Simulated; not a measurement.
Values are calculated unless marked as measured or tabulated.
All-electron atom: Lr35+ in [Xe] 4f14.

Code: a radial shooting solver on a logarithmic mesh with Libxc functionals. Model: Dirac Kohn-Sham, BLYP, spin-unpolarised, spherical densities, finite nucleus; Fermi nuclear charge, rms radius 5.95 fm (estimated from 0.836 A^(1/3) + 0.57 fm).

Energy parts (hartree):
total: -37165.1125
kinetic: 49090.4021
electron-nucleus: -96331.1908
Hartree: 10624.9151
exchange-correlation: -549.2389

Orbitals (lengths in bohr, moments of r in powers of bohr; <r^-3> diverges for s and p1/2; r(max) is where P^2 peaks; r(90%) holds 90 % of the orbital's charge):
orbital  occ.  eigenvalue (hartree)  <r^-3>      <r>    r(max)  r(90%)  small-component weight
1s1/2       2             -5673.960       -  0.01143  0.006496  0.0215                1.67e-01
2s1/2       2             -1141.969       -  0.04704   0.04045  0.0752                4.03e-02
2p1/2       2             -1109.064       -  0.03732   0.02771  0.0643                4.06e-02
2p3/2       4             -857.9647   53730  0.04917   0.03820  0.0801                3.25e-02
3s1/2       2             -328.2979       -   0.1232    0.1151   0.183                1.41e-02
3p1/2       2             -312.7879       -   0.1147    0.1055   0.175                1.41e-02
3p3/2       4             -253.0659   14080   0.1358    0.1260   0.204                1.17e-02
3d3/2       4             -228.7792    2535   0.1163   0.09592   0.181                1.16e-02
3d5/2       6             -217.5648    1810   0.1222    0.1011   0.188                1.10e-02
4s1/2       2             -117.3704       -   0.2637    0.2540   0.378                5.41e-03
4p1/2       2             -110.0365       -   0.2598    0.2486   0.377                5.32e-03
4p3/2       4             -93.29260    4043   0.2983    0.2863   0.430                4.41e-03
4d3/2       4             -81.77363   705.1   0.2901    0.2721   0.428                4.20e-03
4d5/2       6             -78.81550   488.5   0.3007    0.2823   0.442                4.00e-03
4f5/2       6             -63.72583   130.5   0.2795    0.2326   0.425                3.67e-03
4f7/2       8             -62.86895   120.3   0.2844    0.2369   0.432                3.59e-03
5s1/2       2             -54.89413       -   0.5048    0.4996   0.705                2.20e-03
5p1/2       2             -51.62429       -   0.5117    0.5049   0.718                2.13e-03
5p3/2       4             -46.20955    1356   0.5696    0.5668   0.796                1.85e-03

The highest occupied level is 5p3/2 at -1257.4 eV. The electron density at the nucleus is 1.575e+07 e/bohr^3.

Run time: the calculation behind this took 0.14 s (wall time) on one thread (processor not recorded).
